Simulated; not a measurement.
Values are calculated unless marked as measured or tabulated.
Polarisability of the helium ion He+, 1s1, at imaginary frequency. Level of theory: scalar-relativistic Kohn-Sham, exchange-only LDA, spin-polarised, spherical densities, finite nucleus; open shells are filled with parallel spins first; Gaussian nuclear charge, rms radius 1.6755 fm (a radial shooting solver on a logarithmic mesh with Libxc functionals). Response by self-consistent Sternheimer equations with the Hartree and adiabatic exchange-only LDA kernel, the relativistic mass of each level held fixed and spin-orbit coupling left out.

w (hartree)  alpha1(iw) (bohr^3)  alpha2(iw) (bohr^5)
0.00266                   0.3316               0.3249
0.0143                    0.3316               0.3249
0.0360                    0.3314               0.3248
0.0697                    0.3309               0.3245
0.118                     0.3295               0.3237
0.186                     0.3264               0.3219
0.280                     0.3201               0.3180
0.413                     0.3077               0.3103
0.605                     0.2847               0.2954
0.892                     0.2453               0.2676
1.35                      0.1869               0.2206
2.12                      0.1174               0.1536
3.59                     0.05617              0.08143
6.94                     0.01828              0.02850
17.5                    0.003155             0.005071

Static values: alpha1 = 0.3316 bohr^3 (0.04914 angstrom^3; uncoupled 0.3304), alpha2 = 0.3249 bohr^5, alpha3 = 0.8140 bohr^7. C6 = 0.1278, C8 = 0.7074, triple-dipole C9 = 0.03128 atomic units. One-pole (London) frequency 4 C6 / (3 alpha1^2) = 1.550 hartree, against 1.479 for minus the highest occupied eigenvalue.

Run time: the calculation behind this took 0.12 s of wall time on one thread (processor not recorded).
